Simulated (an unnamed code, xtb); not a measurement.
One start, two levels: C2H4Ge2, drawn as [H][Ge@SP3]1=[CH][Ge@H]1[CH].

```xyz
8

C     -0.5602     1.3249    -1.8017
C      0.7704    -1.1379    -0.0168
Ge    -0.4269    -0.8553     1.2885
Ge     0.5019     0.7492    -0.3024
H     -1.6606     1.1717    -1.6277
H      1.3405    -1.9938    -0.4096
H     -1.3852    -0.9896     2.4476
H      1.4201     1.7308     0.4220
```
Charge 0, spin multiplicity 1.

With GFN2-xTB as run in xtb the first stationary point (minimum) lies 156.1 kcal/mol below the start; it rearranges (lost C2–Ge4, Ge3–Ge4; formed C1–C2); point group C1.

**Question.** What does B3LYP (VWN5)/def2-TZVP, restricted in the unnamed code give from the same start?

**Answer.** A different structure: the first stationary point (minimum) lies 124.1 kcal/mol below the start; it rearranges (formed C1–C2), SMILES [CH]1[C@@H]2[GeH][Ge@H]12; point group C1.
Bond lengths (Å): C1–C2 1.344, C1–Ge4 1.920, C1–H5 1.083, C2–Ge3 2.113, C2–Ge4 2.254, C2–H6 1.092, Ge3–Ge4 2.528, Ge3–H7 1.605, Ge4–H8 1.572; angles (°): C2–C1–Ge4 85.5, C2–C1–H5 129.6, Ge4–C1–H5 140.3, C1–C2–Ge3 120.4, C1–C2–Ge4 58.1, C1–C2–H6 123.6, Ge3–C2–Ge4 70.6, Ge3–C2–H6 116.0, Ge4–C2–H6 152.9, C2–Ge3–Ge4 57.3, C2–Ge3–H7 95.7, Ge4–Ge3–H7 92.5, C1–Ge4–C2 36.5, C1–Ge4–Ge3 84.5 (the first ones only). B3LYP (VWN5): Another start of this set ends 20.2 kcal/mol lower at this level ([CH3][Ge]1=[Ge]=[CH]1; Cs).
B3LYP (VWN5): The multiplicity was held at 1; other spin states were not compared, and one may lie lower. Bonds are judged by distance (1.2 times the sum of covalent radii, 1.32 for bridging hydrogen, 1.5 where pieces are held stiffly; atoms across a flat four-ring of two O, N, S or halogen bridges, and doubly bridged s-block atoms, are not joined).
